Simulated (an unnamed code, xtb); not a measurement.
## Two isomers of CH6N2Se

Structure I is `NC[Se]N`, a singlet and structure II is `NC(N)[SeH]`, a singlet. Both are isolated molecules in the gas phase, relaxed with r2SCAN-D4/def2-SVP; the shapes shown needn't be the lowest conformers.

I (Å):

```xyz
10

C    -0.5384    1.4866   -0.6510
N    -0.9636    0.5695   -1.6544
N     1.2739    2.3907    1.4283
Se    1.1644    0.9241    0.2682
H    -1.1538   -0.3561   -1.2729
H    -0.2746    0.4677   -2.3984
H    -0.3397    2.4805   -1.0771
H    -1.2927    1.5881    0.1425
H     2.1592    2.8724    1.2678
H     1.2818    2.0499    2.3903
```

II (Å):

```json
{"atom": "C", "x (Å)": "0.1202", "y (Å)": "1.3246", "z (Å)": "-0.5363"}
{"atom": "N", "x (Å)": "1.3113", "y (Å)": "2.0589", "z (Å)": "-0.3524"}
{"atom": "N", "x (Å)": "-0.9569", "y (Å)": "2.1409", "z (Å)": "-0.9535"}
{"atom": "Se", "x (Å)": "-0.4856", "y (Å)": "0.2625", "z (Å)": "1.2257"}
{"atom": "H", "x (Å)": "1.2142", "y (Å)": "2.7457", "z (Å)": "0.3965"}
{"atom": "H", "x (Å)": "2.0864", "y (Å)": "1.4496", "z (Å)": "-0.1019"}
{"atom": "H", "x (Å)": "0.2799", "y (Å)": "0.5030", "z (Å)": "-1.2475"}
{"atom": "H", "x (Å)": "-1.8041", "y (Å)": "1.5944", "z (Å)": "-1.0935"}
{"atom": "H", "x (Å)": "-1.1639", "y (Å)": "2.8743", "z (Å)": "-0.2751"}
{"atom": "H", "x (Å)": "0.7293", "y (Å)": "-0.5661", "z (Å)": "1.3108"}
```

Quicker runs give these differences E(II) − E(I): GFN2-xTB −8.5 kcal/mol; HF/STO-3G +21.6 kcal/mol (at GFN2-xTB geometries); r2SCAN-D4/def2-SVP//GFN2-xTB −8.1 kcal/mol.

Question: Estimate E(II) − E(I) at the level CCSD(T)/def2-SVP + ΔMP2/def2-TZVPP.

Answer: Calculated at CCSD(T)/def2-SVP + ΔMP2/def2-TZVPP: E(II) − E(I) = −4.3 kcal/mol, so structure II lies lower.

How the difference moves with the method:

```tsv
level	geometry	E(II) − E(I) (kcal/mol)	departure from the last row (kcal/mol)	job, with rough time for the two
GFN2-xTB	GFN2-xTB	−8.5	−4.2	optimisation
HF/STO-3G	GFN2-xTB	+21.6	+26.0	single point, 0.32 s
r2SCAN-D4/def2-SVP//GFN2-xTB	GFN2-xTB	−8.1	−3.8	single point, 3.7 s
r2SCAN-D4/def2-SVP	r2SCAN-D4/def2-SVP	−10.7	−6.3	optimisation, 60 s
HF/def2-SVP	r2SCAN-D4/def2-SVP	−9.5	−5.2	part of the CCSD(T) run
MP2/def2-SVP	r2SCAN-D4/def2-SVP	−10.3	−6.0	part of the CCSD(T) run
CCSD(T)/def2-SVP	r2SCAN-D4/def2-SVP	−10.1	−5.7	single point
CCSD(T)/def2-SVP + ΔMP2/def2-TZVPP	r2SCAN-D4/def2-SVP	−4.3		single point, 30 s
```

As drawn, II has 1 C–N, 1 Se–H in place of 1 N–Se, 1 C–H.

HF/STO-3G puts the two in the other order. The largest departure from CCSD(T)/def2-SVP + ΔMP2/def2-TZVPP is that of HF/STO-3G, 26.0 kcal/mol. The last row adds to CCSD(T) the change of the MP2 difference between the two basis sets, here +5.7 kcal/mol, a large step that makes the value less sure.

With harmonic frequencies from r2SCAN-D4/def2-SVP (ideal gas, rigid rotor, one conformer each, 298.15 K, 1 atm): on the last row, ΔE + ΔZPE = −5.5 kcal/mol. A mode under 50 cm⁻¹ makes harmonic enthalpies and free energies unreliable, so none is given.

The correlated steps freeze 12 core orbitals; the filled d shell of Se is correlated, in a basis made for valence electrons. Codes used: unnamed code, xtb 6.7.1; the last row on 2 threads of Arm Neoverse V2 on a shared host.
